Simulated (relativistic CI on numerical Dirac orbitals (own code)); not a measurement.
Electric-dipole lines of Cf XXIX

Method of calculation: Dirac-Coulomb-Breit CI, orbitals from a KLI potential per configuration, model QED, unscaled Slater integrals (own radial code, finite nucleus).

Configurations in the expansion (outside the closed core [Kr] 4d10 4f14): 5s²5p⁶5d², 5s²5p⁶5d5f, 5s²5p⁵5d³, 5s²5p⁶5d6s, 5s²5p⁶5d5g, 5s5p⁶5d³, 5s²5p⁵5d²5f, 5s²5p⁶5d6p, 5s²5p⁶5f6s, 5s²5p⁵5d²5g, 5s5p⁶5d²5f, 5s²5p⁶6s6p, 5s²5p⁶5d6d, 5s²5p⁵5d²6s, 5s²5p⁶5f5g, 5s5p⁶5d²5g, 5s²5p⁶5d6f, 5s²5p⁶5d7s, 5s²5p⁶5g6p, 5s²5p⁵5d²6p, 5s²5p⁶5f², 5s²5p⁵5f³, 5s²5p⁶6s², 5s²5p⁵5f6s², 5s²5p⁶5g², 5s²5p⁵5f5g², 5p⁶5d⁴, 5p⁵5d⁵, 5p⁵5d⁴5f, 5s²5p⁶5f6p, 5s²5p⁵5f²6p, 5s²5p⁶5g6s, 5s²5p⁵5f5g6s, 5s²5p⁶6p², 5s²5p⁵5f6p². Double excitations out of closed p, d and f shells are left out; levels of such configurations are missing from the list, as are those of other unlisted configurations, and high levels can miss mixing partners. These lack a partner that the ground configuration has and come out too high: 5s²5p⁵5d²5g, 5s5p⁶5d²5f, 5s²5p⁵5d²6s, 5s5p⁶5d²5g, 5s²5p⁵5d²6p.

| λ vac (Å) | Lower | Upper | A (s⁻¹) | gf | Branching (%) |
| --- | --- | --- | --- | --- | --- |
| 51.451 | 5s²5p⁶5d² ³F2 [1] | 5s²5p⁵5d³ ³D°1 [114] | 3.14e+12 | 3.73e+00 | 67.4 |
| 52.456 | 5s²5p⁶5d² ¹G4 [6] | 5s²5p⁵5d³ ¹G°4 [128] | 3.80e+12 | 1.41e+01 | 79.0 |
| 52.830 | 5s²5p⁶5d² ¹D2 [8] | 5s²5p⁵5d³ ³D°3 [145] | 2.43e+12 | 7.11e+00 | 77.3 |
| 52.956 | 5s²5p⁶5d² ³F3 [3] | 5s²5p⁵5d³ ³D°2 [118] | 2.02e+12 | 4.25e+00 | 67.8 |
| 52.977 | 5s²5p⁶5d² ³F4 [7] | 5s²5p⁵5d³ ³G°5 [137] | 3.25e+12 | 1.50e+01 | 99.1 |
| 53.197 | 5s²5p⁶5d² ³F4 [7] | 5s²5p⁵5d³ ³F°4 [136] | 2.80e+12 | 1.07e+01 | 99.2 |
| 54.126 | 5s²5p⁶5d² ³F2 [1] | 5s²5p⁵5d³ ³F°2 [108] | 3.34e+12 | 7.33e+00 | 99.6 |
| 55.961 | 5s²5p⁶5d² ¹G4 [6] | 5s²5p⁵5d³ ¹H°5 [115] | 1.23e+12 | 6.35e+00 | 99.2 |
| 67.148 | 5s²5p⁶5d² ³F2 [1] | 5s²5p⁶5d5f ³G°3 [85] | 3.01e+12 | 1.42e+01 | 95.4 |
| 68.113 | 5s²5p⁶5d² ¹G4 [6] | 5s²5p⁶5d5f ¹H°5 [102] | 6.94e+11 | 5.31e+00 | 40.7 |
| 68.943 | 5s²5p⁵5d³ ³H°6 [23] | 5s²5p⁵5d²5f ³I7 [334] | 2.06e+12 | 2.20e+01 | 95.3 |
| 69.210 | 5s²5p⁶5d² ³P0 [2] | 5s²5p⁶5d5f ³D°1 [86] | 1.81e+12 | 3.91e+00 | 80.6 |
| 69.225 | 5s²5p⁶5d² ³F3 [3] | 5s²5p⁶5d5f ¹G°4 [93] | 1.11e+12 | 7.20e+00 | 54.7 |
| 69.925 | 5s²5p⁶5d² ³P2 [4] | 5s²5p⁶5d5f ³D°3 [95] | 1.08e+12 | 5.54e+00 | 52.6 |
| 69.942 | 5s²5p⁶5d² ¹G4 [6] | 5s²5p⁶5d5f ³G°5 [97] | 1.56e+12 | 1.26e+01 | 81.1 |
| 70.545 | 5s²5p⁵5d³ ³F°3 [13] | 5s²5p⁵5d²5f ³G4 [202] | 1.56e+12 | 1.05e+01 | 98.2 |
| 74.121 | 5s²5p⁶5d² ³F4 [7] | 5s²5p⁶5d5f ¹H°5 [102] | 1.01e+12 | 9.15e+00 | 59.3 |
| 75.534 | 5s²5p⁶5d² ¹D2 [8] | 5s²5p⁶5d5f ¹F°3 [101] | 1.32e+12 | 7.89e+00 | 97.8 |
| 76.430 | 5s²5p⁶5d² ³F4 [7] | 5s²5p⁶5d5f ³G°4 [96] | 7.90e+11 | 6.23e+00 | 47.3 |
| 79.052 | 5s²5p⁶5d² ³F4 [7] | 5s²5p⁵5d³ ³D°3 [91] | 9.71e+11 | 6.37e+00 | 76.0 |

Terms are leading LS components. Brackets give the number of a level in order of energy, since labels repeat. The list gives strong lines, with weight on those to low levels, without lines whose two gauges differ by over a factor of 2.5, among the lowest 400 of 6593 levels, so that lines to higher ones, which can be the strongest, are missing. Levels whose partners in the same complex of configurations lie outside the list can be far off, and so can their lines. Rates are taken at the computed energies, electric ones in the length gauge.

At this charge energies of transitions that change n are usually good to better than 1 %, and those within a shell (Δn = 0) to a few per cent. Terms inside the open d or f shell come out 10 to 20 % too wide with unscaled integrals.

(1) From the table, what is the radiative lifetime of 5s²5p⁶5d5f ¹H°5?

Answers

(1) The listed rates from this level add up to about 1.70e+12 s⁻¹, 100 % of its decay; with all channels τ = 5.87e-13 s.

LS names give the leading component of a level, which can be under half, so a name can repeat, a term be missing and a line seem to break the LS rules.

Run time: the run behind this took 12 s (wall time) on one thread of Arm Neoverse V1. The host was shared with other jobs.
